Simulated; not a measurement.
cis-[Ni(H2O)2(en)2]2+ (C4H20N4NiO2²⁺). Total charge 2; triplet. Geometry PBE-D4/def2-SVP.

Cartesian coordinates in Å:
```
Ni -0.2252 -0.3353 -0.0445
O -0.4987 -2.2644 0.9695
H -0.6831 -3.1196 0.5327
H -0.5621 -2.4591 1.9251
O -1.7653 -1.0996 -1.4104
H -2.5153 -1.6743 -1.1581
H -1.8100 -1.0526 -2.3856
N 1.3391 0.1244 1.2966
C 2.4924 -0.7442 0.9305
C 2.6172 -0.7852 -0.5852
N 1.3235 -1.2389 -1.1622
H 1.6290 1.1137 1.2420
H 1.1053 -0.0157 2.2911
H 3.4405 -0.4003 1.3937
H 2.2846 -1.7608 1.3222
H 2.8372 0.2277 -0.9836
H 3.4649 -1.4354 -0.8865
H 1.2495 -2.2620 -1.0507
H 1.3238 -1.0864 -2.1816
N -1.7841 0.5534 1.0706
C -1.7987 2.0046 0.7451
C -1.5296 2.1780 -0.7422
N -0.2461 1.5030 -1.0826
H -2.6769 0.1347 0.7666
H -1.7700 0.4257 2.0933
H -2.7571 2.4903 1.0242
H -1.0055 2.5011 1.3431
H -2.3321 1.6908 -1.3327
H -1.5243 3.2530 -1.0178
H 0.5405 2.1161 -0.8159
H -0.1637 1.4176 -2.1069
```

The 6-31G sets use Cartesian d functions. B3LYP takes the VWN-RPA correlation. Single mean-field runs in def2-TZVP are fitted with def2-universal-jkfit.

(1) Estimate the α-spin orbital energies around the gap (eV) with HF/6-31G, PBE-D4/def2-SVP, r2SCAN-D4/def2-TZVP, B3LYP-D4/def2-TZVP, PBE0-D4/def2-TZVP.

Results:

(1) 
| orbital | HF/6-31G | PBE-D4/def2-SVP | r2SCAN-D4/def2-TZVP | B3LYP-D4/def2-TZVP | PBE0-D4/def2-TZVP |
| --- | --- | --- | --- | --- | --- |
| HOMO−9 | -22.44 | -15.52 | -16.23 | -17.38 | -17.71 |
| HOMO−8 | -22.36 | -15.38 | -16.00 | -17.07 | -17.41 |
| HOMO−7 | -22.33 | -15.18 | -15.75 | -16.77 | -17.12 |
| HOMO−6 | -21.81 | -15.17 | -15.56 | -16.64 | -17.06 |
| HOMO−5 | -20.62 | -14.54 | -14.98 | -16.62 | -16.99 |
| HOMO−4 | -20.44 | -13.52 | -14.66 | -16.53 | -16.95 |
| HOMO−3 | -20.10 | -13.46 | -14.58 | -16.36 | -16.65 |
| HOMO−2 | -19.69 | -13.46 | -14.56 | -15.93 | -16.18 |
| HOMO−1 | -18.87 | -12.74 | -13.61 | -14.80 | -15.14 |
| HOMO | -18.38 | -12.13 | -12.99 | -14.18 | -14.55 |
| LUMO | -3.71 | -7.91 | -7.58 | -7.69 | -7.33 |
| LUMO+1 | -3.20 | -6.95 | -6.59 | -6.82 | -6.45 |
| LUMO+2 | -2.85 | -6.94 | -6.59 | -6.74 | -6.38 |
| LUMO+3 | -2.46 | -6.41 | -6.15 | -6.30 | -5.93 |
| LUMO+4 | -0.62 | -5.80 | -5.46 | -5.65 | -5.27 |
| LUMO+5 | -0.36 | -5.53 | -5.17 | -5.37 | -4.99 |
| β HOMO | -19.26 | -12.57 | -13.69 | -15.48 | -15.87 |
| β LUMO | -3.71 | -10.43 | -10.02 | -9.14 | -8.49 |

Cost: 5 timed runs behind this (inputs of 31 atoms) took 2.2 to 8.5 s of wall time each (median 4.8 s), on one NVIDIA H100 GPU, with 2 threads of AMD EPYC 7R13. Of these: B3LYP-D4/def2-TZVP single point, 4.4 s; PBE-D4/def2-SVP single point, 4.8 s; r2SCAN-D4/def2-TZVP single point, 7.5 s; PBE0-D4/def2-TZVP single point, 8.5 s. Launch command: `dft run in.yaml --threads 2 --pin off --events-out ev --progress --plain --max-ram 22528MiB --backend cuda --devices 0, --max-vram 18GiB`. The times give a sense of scale, and aren't a controlled comparison. The hosts and some GPUs were shared, so the times are rough. The program was a development build.
